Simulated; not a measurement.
The numbers below are computed, except where a source is named.
Ionisation ladder of promethium, from Pm40+ to Pm49+. Each ion is in the ground configuration listed by NIST, and IE = E(next ion) - E(this ion). Code: a radial shooting solver on a logarithmic mesh with Libxc functionals. Model: Dirac Kohn-Sham, PBE, spin-unpolarised, spherical densities, point nucleus; open shells fill j = l - 1/2 first.

species  configuration  E (hartree)  IE, Delta-SCF (eV)  -e(HOMO) (eV)   HOMO  <r> HOMO (bohr)  IE, NIST (eV)    kind  error (eV)
Pm40+         [Ar] 3d3   -8760.2249              3000.3         2946.0  3d3/2            0.211           2997  theory        +3.3
Pm41+         [Ar] 3d2   -8649.9672              3109.8         3054.8  3d3/2            0.209           3112  theory        -2.2
Pm42+         [Ar] 3d1   -8535.6846              3220.6         3165.0  3d3/2            0.208           3219  theory        +1.6
Pm43+             [Ar]   -8417.3281              3525.1         3476.6  3p3/2            0.237           3519  theory        +6.1
Pm44+     [Ne] 3s2 3p5   -8287.7816              3622.7         3573.8  3p3/2            0.236           3613  theory        +9.7
Pm45+     [Ne] 3s2 3p4   -8154.6506              3720.7         3671.6  3p3/2            0.234           3718  theory        +2.7
Pm46+     [Ne] 3s2 3p3   -8017.9168              3819.1         3769.9  3p3/2            0.233           3816  theory        +3.1
Pm47+     [Ne] 3s2 3p2   -7877.5661              4068.6         4017.1  3p1/2            0.222           4056  theory       +12.6
Pm48+     [Ne] 3s2 3p1   -7728.0479              4171.7         4120.1  3p1/2            0.221           4166  theory        +5.7
Pm49+         [Ne] 3s2   -7574.7425              4389.3         4341.4  3s1/2            0.233           4371  theory       +18.3

Reference values: NIST Atomic Spectra Database (exp. = measured, semi-emp. = semi-empirical, theory = theoretical value adopted there). The ionisation energy per charge of the ion left behind rises most, in proportion, at Pm43+ ([Ar]), from 74.899 to 80.117 eV. Spin polarisation and multiplet splitting are left out, so open shells lie too high by an amount that depends on their filling.

Beside tabulated values, note that spin-unpolarised runs miss the spin-polarisation part of the exchange energy of open shells.

Timing: 11 timed runs behind this took 0.04 to 2.7 s of wall time each (median 0.05 s), on one thread (processor not recorded).
